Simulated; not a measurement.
Reactions of CH6AlBO (`BO[CH2][AlH2]`).

Gas-phase electronic energies from the program, PBE0-D4/def2-TZVP geometries. CCSD(T)/CBS adds triple-zeta CCSD(T) − MP2 to the extrapolated MP2 energy (def2 sets, frozen cores). This one scheme is used for every species. Double bonds are as drawn, so ΔE can hold a change between cis and trans. DFT in def2-TZVPP. B3LYP here is the variant with VWN-RPA as its local correlation; programs differ in this. Each species was taken in one conformer, which may not be the lowest. Close contacts that the SMILES don't draw, and that count in the energies: Al···F 2.01 Å in `CB(F)[NH][AlH2]`.

| reaction | HF/CBS(def2) (eV) | ωB97M-V (eV) | MP2/CBS(def2) (eV) | B3LYP-D4 (eV) | CCSD(T)/CBS(def2) (eV) |
| --- | --- | --- | --- | --- | --- |
| `BO[CH2][AlH2]` + CH₃SH → `BOCCS` + `[AlH3]` | 0.00 | 0.08 | 0.04 | 0.10 | 0.05 |
| `BO[CH2][AlH2]` + `NCF` → `FC[NH][AlH2]` + `BOC` | -1.28 | -1.18 | -1.25 | -1.19 | -1.21 |
| `BO[CH2][AlH2]` + `N=CO` → `O/C=N/[CH2][AlH2]` + `BO` | -0.25 | -0.31 | -0.40 | -0.30 | -0.33 |
| `BO[CH2][AlH2]` + `CB(N)F` → `CB(F)[NH][AlH2]` + `BOC` | -1.19 | -1.19 | -1.27 | -1.12 | -1.24 |
| `BO[CH2][AlH2]` + `C=C(N)[SiH3]` → `C=C([SiH3])[NH][AlH2]` + `BOC` | -1.30 | -1.25 | -1.34 | -1.28 | -1.30 |
| `BO[CH2][AlH2]` + `C=C[SiH2]S` → `C=C[SiH2][S][AlH2]` + `BOC` | -1.55 | -1.53 | -1.64 | -1.52 | -1.57 |
| `BO[CH2][AlH2]` + `F[SiH3]` → `F[SiH2][CH2][AlH2]` + `BO` | -1.29 | -1.41 | -1.52 | -1.31 | -1.43 |
| `BO[CH2][AlH2]` + `C/C=C/N` → `N/C=C/[CH2][AlH2]` + `BOC` | -0.18 | -0.39 | -0.44 | -0.34 | -0.36 |
| `BO[CH2][AlH2]` + `C/C=C/N` → `C/C=C\[NH][AlH2]` + `BOC` | -1.37 | -1.30 | -1.40 | -1.34 | -1.35 |

Largest T1 diagnostic: 0.014, for `BO[CH2][AlH2]`.

Wall times of runs on species here (4 to 13 atoms): PBE0-D4/def2-TZVPP single point (21 runs), 0.35 to 4.7 s each; B97M-V/def2-TZVPP single point (17 runs), 0.9 to 15 s each; PBE0-D4/def2-TZVP relaxation (21 runs), 1.1 to 72 s each; PBE0-D4/def2-TZVP vibrational analysis (17 runs), 6 s to 3.6 min each. They ran on 2 to 4 threads of various AMD EPYC, Arm Neoverse and Intel Xeon processors (where recorded). Some hosts were shared with other jobs. The program was a development build.
